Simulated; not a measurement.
All-electron atom: the nobelium ion No38+ in [Kr] 4d10 4f14 5s2 5p2.

Calculated with a radial shooting solver on a logarithmic mesh with Libxc functionals: scalar-relativistic Kohn-Sham, LDA (Slater exchange, VWN5 correlation), spin-polarised, spherical densities, finite nucleus; open shells are filled with parallel spins first (spin-orbit coupling, left out, can overturn this in heavy ions); Fermi nuclear charge, rms radius 5.9 fm (estimated from 0.836 A^(1/3) + 0.57 fm).

Energy parts (eV):
total: -974381.30
kinetic: 1207939.75
electron-nucleus: -2437006.21
Hartree: 268303.42
exchange-correlation: -13618.26

Orbitals (lengths in bohr, moments of r in powers of bohr):
orbital  occ.  eigenvalue (eV)  <1/r>
1s up       1        -151148.2  149.7
1s down     1        -151147.2  149.7
2s up       1        -30499.01  35.37
2s down     1        -30498.42  35.37
2p up       3        -24558.30  27.63
2p down     3        -24557.53  27.63
3s up       1        -8879.711  12.90
3s down     1        -8879.074  12.90
3p up       3        -7265.801  10.77
3p down     3        -7265.125  10.77
3d up       5        -6087.380  9.857
3d down     5        -6086.736  9.857
4s up       1        -3275.145  5.715
4s down     1        -3274.136  5.716
4p up       3        -2742.798  4.887
4p down     3        -2741.643  4.889
4d up       5        -2289.577  4.428
4d down     5        -2288.283  4.431
4f up       7        -1843.467  4.112
4f down     7        -1842.202  4.115
5s up       1        -1603.354  2.886
5s down     1        -1597.824  2.893
5p up       2        -1402.791  2.549
5p down     0        -1396.660  2.552

The highest occupied level is 5p up at -1402.8 eV. Summed over all electrons, <r^2> = 4.669 bohr^2, which gives a Langevin (diamagnetic) susceptibility term of -3.7 x 10^-6 cm^3/mol. The electron density at the nucleus is 1.629e+07 e/bohr^3 (large components only). The spin density at the nucleus is -176.1 e/bohr^3 (1s -55.3, 2s 16.6, 3s 13.7, 4s -9.4, 5s -141.7).

Run time: the calculation behind this took 0.23 s of wall time on one thread (processor not recorded).
